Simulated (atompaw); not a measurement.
# Scattering properties, PAW (atompaw) potential for indium

atompaw 4.2.0.5 input, output lines left out:

```
In 49
GGA-PBE scalarrelativistic loggrid 1500 logderivrange -3 5 201
5 5 4 0 0 0
5 0 1.75
5 1 1.25
0 0 0
c
c
c
c
v
c
c
c
v
c
c
1
3.00 2.80 2.60 2.65
y
0.4
n
y
0.1
n
custom polynom gramschmidtortho sinc
bessel
3.00
2.30
3.00
1.84
```

The phase is arctan(r·u′/u) with u = r·R(r), unwrapped; energies in Ry, scanned from -3 to 5 Ry. A pole is an energy at which the radial function vanishes at the test radius. The pseudo phase is shifted by a multiple of π to meet the all-electron one at the reference energy, and phase errors are pseudo minus all-electron; the curves can meet again beyond the range given. Levels narrower than the energy grid can be missing from the lists of poles.

```json
{"channel": "s", "radius (bohr)": "3.00", "reference energy (Ry)": "-0.62", "poles, all-electron": "0.21", "poles, pseudo": "0.21", "unbroken range about the reference energy with phases within 0.05 rad": "below 2.5", "phase error 1 Ry above the reference energy (rad)": "+0.000"}
{"channel": "p", "radius (bohr)": "3.00", "reference energy (Ry)": "-0.20", "poles, all-electron": "1.21", "poles, pseudo": "1.24", "unbroken range about the reference energy with phases within 0.05 rad": "below 2.5", "phase error 1 Ry above the reference energy (rad)": "+0.003"}
```

Phases in the p channel:

```csv
E (Ry),all-electron,pseudo
-3.00,1.358,1.356
-2.76,1.347,1.345
-2.52,1.333,1.331
-2.28,1.317,1.315
-2.04,1.298,1.296
-1.80,1.273,1.271
-1.56,1.240,1.238
-1.32,1.195,1.193
-1.08,1.129,1.127
-0.84,1.021,1.019
-0.60,0.818,0.817
-0.36,0.371,0.371
-0.12,-0.437,-0.437
0.12,-1.016,-1.016
0.36,-1.276,-1.275
0.60,-1.409,-1.407
0.84,-1.490,-1.487
1.08,-1.547,-1.542
1.32,-1.591,-1.583
1.56,-1.628,-1.617
1.80,-1.662,-1.646
2.04,-1.696,-1.673
2.28,-1.733,-1.699
2.52,-1.775,-1.725
2.76,-1.828,-1.753
3.00,-1.901,-1.784
3.24,-2.011,-1.819
3.48,-2.203,-1.861
3.72,-2.584,-1.914
3.96,-3.272,-1.982
4.20,-3.883,-2.075
4.44,-4.194,-2.209
4.68,-4.354,-2.411
4.92,-4.447,-2.721
```

Timing: the atompaw run behind this took 3.9 s of wall time on one thread (processor not recorded). Command: `atompaw < In.input > In.log`.
